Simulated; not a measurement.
Results of a calculation; reference values are marked as such.
All-electron atom: Ds in [Rn] 5f11 6d8 7s2 7p3 (a chosen configuration; the ground configuration is not known). Code: a radial shooting solver on a logarithmic mesh with Libxc functionals. Model: Dirac Kohn-Sham, PBE, spin-unpolarised, spherical densities, finite nucleus; open shells fill j = l - 1/2 first; Fermi nuclear charge, rms radius 6.05 fm (estimated from 0.836 A^(1/3) + 0.57 fm).

Normalised radial functions P(r) = r R(r) (large component), r in bohr:

```
   r/bohr * 6d3/2 (the largest magnitude, 0.859, reaches the edge; | marks zero)
0.0006361                             *
 0.001036                             *
 0.001688                             *
  0.00275                             *
  0.00448                             *
 0.007298                             *
  0.01198                             |*
  0.01952                             | *
   0.0318                             |   *
  0.05181                             |      *
   0.0844                             |     *
   0.1375                         *   |
    0.224                   *         |
   0.3678                             |        *
   0.5992                             |         *
   0.9761        *                    |
     1.59  *                          |
     2.59                  *          |
     4.22                           * |
    6.874                             *
    11.29                             *
```

6d3/2: eigenvalue -19.816 eV, 3 radial nodes at r = 0.118, 0.302, 0.707 bohr, <r> = 1.55 bohr, 90 % of the charge inside 2.29 bohr.

Time and hardware: the calculation behind this needed 0.2 s on one thread (processor not recorded).
